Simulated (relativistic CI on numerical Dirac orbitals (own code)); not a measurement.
**Sensitivity of the levels of Rf⁴³⁺ to α and to the nuclear radius**

These numbers are calculated, not measured: Dirac-Coulomb-Breit CI, KLI orbitals optimised for each configuration, derivatives by finite differences, unscaled Slater integrals, QED left out (own radial code, finite nucleus).

CI space (outside the closed core [Kr] 4d10): 4f14 5s, 4f14 5p, 4f14 5d, 4f13 5s2, 4f14 5f, 4f12 5s 5p2, 4f13 5s 5p, 4f13 5p2. Levels of other configurations are missing.

With x = (α/α₀)² − 1 an excitation energy changes as ω = ω₀ + qx; K = 2q/ω₀ is the relative enhancement. Terms are leading LS components, so labels can repeat. The field-shift factor is F = δν/δ⟨r²⟩ for the transition from the lowest level.

Lowest level 4f14 5s 2S_1/2.

```
             Level  ω₀ (cm⁻¹)    q (cm⁻¹)       K  F (GHz/fm²)
   4f14 5p 2P°_1/2     779019      221400   0.568       -11900
   4f14 5p 2P°_3/2    2140534   2.366e+06    2.21       -14200
  4f13 5s2 2F°_7/2    2436541  -3.131e+06   -2.57        14700
  4f13 5s2 2F°_5/2    2632662  -2.951e+06   -2.24        14800
 4f13 5s 5p 4D_7/2    3129577   -2.93e+06   -1.87         2890
 4f13 5s 5p 2G_9/2    3186354  -2.915e+06   -1.83         2850
 4f13 5s 5p 2G_7/2    3187106  -2.908e+06   -1.82         2830
 4f13 5s 5p 2D_5/2    3191618   -2.91e+06   -1.82         2820
    4f14 5d 2D_3/2    3309511   2.307e+06    1.39       -13900
 4f13 5s 5p 4G_5/2    3327778  -2.749e+06   -1.65         2930
 4f13 5s 5p 2G_7/2    3384452  -2.734e+06   -1.62         2880
 4f13 5s 5p 2D_5/2    3387772  -2.721e+06   -1.61         2860
 4f13 5s 5p 4F_3/2    3393721  -2.591e+06   -1.53         2600
    4f14 5d 2D_5/2    3555340   2.702e+06    1.52       -14100
  4f13 5p2 2F°_7/2    4007029  -2.689e+06   -1.34        -9090
  4f13 5p2 2F°_5/2    4208250  -2.505e+06   -1.19        -9050
4f13 5s 5p 4G_11/2    4500715     -742400   -0.33          398
 4f13 5s 5p 2D_3/2    4515766     -734100  -0.325          372
 4f13 5s 5p 4D_5/2    4520731     -737000  -0.326          382
 4f13 5s 5p 2F_7/2    4528600     -738700  -0.326          388
 4f13 5s 5p 4F_9/2    4529679     -738800  -0.326          389
 4f13 5s 5p 2D_5/2    4622217     -765800  -0.331          564
 4f13 5s 5p 2G_9/2    4622361     -767100  -0.332          562
```

At this charge energies of transitions that change n are usually good to better than 1 %, and those within a shell (Δn = 0) to a few per cent.
